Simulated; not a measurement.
Someone proposes this structure and relaxes it. CH10Si4 (intended: SMILES [SiH3][Si@@H]1C[SiH2][SiH2]1), all coordinates scaled by 0.85.

```xyz
15

Si     2.0010    -0.4417    -0.2709
Si     0.4683     0.1193     0.6961
C     -0.7439    -0.9050     0.5124
Si    -1.7450     0.0046    -0.3386
Si    -0.4976     1.4161    -0.2687
H      2.4921    -1.4511     0.2783
H      1.6648    -0.7224    -1.4414
H      2.8423     0.4823    -0.2868
H      0.6708     0.4289     1.8896
H     -1.1210    -1.1351     1.3453
H     -0.4787    -1.6670     0.0246
H     -2.7907     0.2642     0.2944
H     -1.8965    -0.4331    -1.4991
H      0.0131     1.6718    -1.3803
H     -0.8791     2.3682     0.4451
```
Charge 0, spin multiplicity 1.

### Question
What does the optimisation end at, by PBE0/def2-TZVP, restricted?

### Answer
After 17 energy evaluations the energy has fallen by 378.8 kcal/mol and the intended bonds are there. Against the start: No longer counted as bonds: Si2–Si4 (2.45 → 2.87 Å). The end point (C1): minimum.

Final geometry:
```xyz
15

Si     2.2825    -0.6447    -0.5151
Si     0.5913     0.1728     0.8827
C     -0.9515    -0.9486     0.8849
Si    -1.8649    -0.1284    -0.5632
Si    -0.6651     1.8566    -0.1813
H      2.8063    -1.9495    -0.0229
H      1.7596    -0.8445    -1.8944
H      3.4089     0.3260    -0.5733
H      1.1648     0.4324     2.2363
H     -1.5120    -0.7597     1.8070
H     -0.7798    -2.0231     0.8070
H     -3.3518    -0.1584    -0.4779
H     -1.4575    -0.7503    -1.8540
H     -0.0922     2.6377    -1.3087
H     -1.3386     2.7816     0.7729
```

Another start of this set ends 7.91 kcal/mol lower at this level (C[SiH]1[SiH2][SiH2][SiH2]1; Cs). Bonds are judged by distance (1.2 times the sum of covalent radii, 1.32 for bridging hydrogen, 1.5 where pieces are held stiffly; atoms across a flat four-ring of two O, N, S or halogen bridges, and doubly bridged s-block atoms, are not joined).
